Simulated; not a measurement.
Am4+, configuration [Rn] 5f5 (the NIST ground configuration).

All-electron calculation, scalar-relativistic Kohn-Sham, OLYP, spin-polarised, spherical densities, finite nucleus; open shells are filled with parallel spins first (spin-orbit coupling, left out, can overturn this in heavy ions); Fermi nuclear charge, rms radius 5.9048 fm. Program: a radial shooting solver on a logarithmic mesh with Libxc functionals.

Energy parts (eV):
total: -826493.54
kinetic: 984046.33
electron-nucleus: -2099157.66
Hartree: 302463.61
exchange-correlation: -13845.83

Orbitals (lengths in bohr, moments of r in powers of bohr):
orbital	occ.	eigenvalue (eV)	<1/r>
1s down	1	-125431.3	129.9
1s up	1	-125431.3	129.9
2s up	1	-23793.56	30.66
2s down	1	-23793.53	30.66
2p up	3	-19564.39	25.17
2p down	3	-19564.37	25.17
3s up	1	-6105.933	11.27
3s down	1	-6105.291	11.28
3p up	3	-4940.289	9.739
3p down	3	-4939.616	9.739
3d up	5	-3975.689	9.003
3d down	5	-3975.158	9.003
4s up	1	-1618.315	4.935
4s down	1	-1617.879	4.934
4p up	3	-1237.616	4.307
4p down	3	-1237.237	4.306
4d up	5	-870.9636	3.891
4d down	5	-870.5410	3.891
4f up	7	-488.5517	3.553
4f down	7	-487.9061	3.553
5s up	1	-399.3345	2.251
5s down	1	-397.2782	2.257
5p up	3	-279.6004	1.934
5p down	3	-276.9387	1.941
5d up	5	-157.7174	1.618
5d down	5	-154.4582	1.625
6s up	1	-93.7619	0.9869
6s down	1	-90.5663	0.9752
6p up	3	-63.1747	0.8024
6p down	3	-60.8799	0.7864
5f up	5	-46.3960	1.115
5f down	0	-43.0365	1.103
6d up	0	-34.4257	0.5694
6d down	0	-33.3787	0.5514
7s up	0	-32.5874	0.4295
7s down	0	-32.0809	0.4237
7p up	0	-25.2150	0.3603
7p down	0	-24.8389	0.3580

The highest occupied level is 5f up at -46.396 eV. The spin density at the nucleus is -6.11 e/bohr^3 (1s 0.06, 2s -2.70, 3s -16.81, 4s 14.62, 5s -62.51, 6s 61.24).

Cost: the run behind this took 0.47 s on one thread (processor not recorded).
